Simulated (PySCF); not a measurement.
Changes within a family of molecules, several properties at once.

PySCF, CAM-B3LYP/def2-SVPD, density fitting, gas phase; each molecule at its own PBE0-D3(BJ)/def2-SVP geometry, one conformer. Singlet excitations by full TDDFT with frozen cores, triplets by Tamm–Dancoff TDDFT and ionisation energies by ΔSCF, from the lowest of the holes tried. 

Torsions of the conformers computed, which needn't be the lowest (atom-mapped SMILES):
- `[NH2:1][CH2:2][GeH3:3]`: H–N1–C2–Ge3 -175°, H–N1–C2–Ge3 67°
- `[CH2:1]=[CH:2][CH2:3][GeH3:4]`: C1–C2–C3–Ge4 -107°

Reference: `[BH2][GeH3]`, with HOMO energy -9.74 eV, LUMO energy -1.31 eV, lowest singlet excitation 4.22 eV, lowest triplet excitation 3.45 eV, mean polarisability 49.7 au, dipole moment 0.49 D and vertical ionisation energy 10.79 eV.

Changes against it:

| molecule | Δ HOMO energy (eV) | Δ LUMO energy (eV) | Δ lowest singlet excitation (eV) | Δ lowest triplet excitation (eV) | Δ mean polarisability (au) | Δ dipole moment (D) | Δ vertical ionisation energy (eV) |
| --- | --- | --- | --- | --- | --- | --- | --- |
| [SH][GeH3] | +1.08 | +1.75 | +1.45 | +1.78 | +5.4 | +0.88 | -1.08 |
| [GeH3][CH]1CC1 | +0.20 | +2.45 | +3.61 | +4.13 | +16.5 | +0.28 | -0.45 |
| C=[C](C)[GeH3] | +0.91 | +2.27 | +2.62 | +0.79 | +20.6 | +0.15 | -1.17 |
| F[C](F)(F)[GeH3] | -1.20 | +2.02 | +4.50 | +4.42 | -2.5 | +1.81 | +1.21 |
| Cl[C](Cl)(Cl)[GeH3] | -0.08 | +1.32 | +1.96 | +2.16 | +35.4 | +1.26 | -0.21 |
| C/N=[CH]\[GeH3] | +1.47 | +1.56 | 0.00 | +0.02 | +16.6 | +0.67 | -1.73 |
| C=C[CH2][GeH3] | +1.32 | +2.24 | +2.51 | +0.75 | +21.9 | -0.02 | -1.56 |
| F[CH](F)[GeH3] | -0.32 | +2.17 | +3.64 | +3.86 | -2.6 | +1.50 | +0.33 |

Rows whose labels were lost:

```csv
row,Δ HOMO energy (eV),Δ LUMO energy (eV),Δ lowest singlet excitation (eV),Δ lowest triplet excitation (eV),Δ mean polarisability (au),Δ dipole moment (D),Δ vertical ionisation energy (eV)
P,+1.36,+2.33,+1.90,+2.39,+5.8,+1.14,-1.41
Q,+0.03,+0.24,+0.56,+0.62,+24.7,-0.03,-0.23
R,+1.40,+1.34,-0.54,-0.38,+11.9,+2.17,-1.60
```

Task: Which row belongs to which of `N[CH2][GeH3]`, `Cl[B](Cl)[GeH3]` and `C[C](=O)[GeH3]`?

Result: P = `N[CH2][GeH3]`, Q = `Cl[B](Cl)[GeH3]` and R = `C[C](=O)[GeH3]`. P and Q are told apart most clearly by the LUMO energy (+2.33 against +0.24 eV); P and R are told apart most clearly by the lowest triplet excitation (+2.39 against -0.38 eV); Q and R are told apart most clearly by the dipole moment (-0.03 against +2.17 D); P lies nearest to the labelled row of `[SH][GeH3]`.

Task: Fit a straight line for the change of the vertical ionisation energy against that of the lowest triplet excitation over the labelled rows, and test it on P, Q and R.

Result: Over the 8 labelled rows the slope is 0.524 eV/eV, the intercept -1.75 eV, r = 0.89 and the standard error 0.49 eV. P: predicted -0.50, computed -1.41 eV; Q: predicted -1.43, computed -0.23 eV; R: predicted -1.95, computed -1.60 eV. The mean miss is 0.82 eV, against 0.73 eV for guessing the labelled rows' mean: the line is of no use for them.

Timing: 12 timed runs behind this (TDDFT CAM-B3LYP/def2-SVPD; inputs of 6 to 12 atoms) needed 9.2 s to 1.7 min of wall time each (median 32 s), on one thread (processor not recorded).
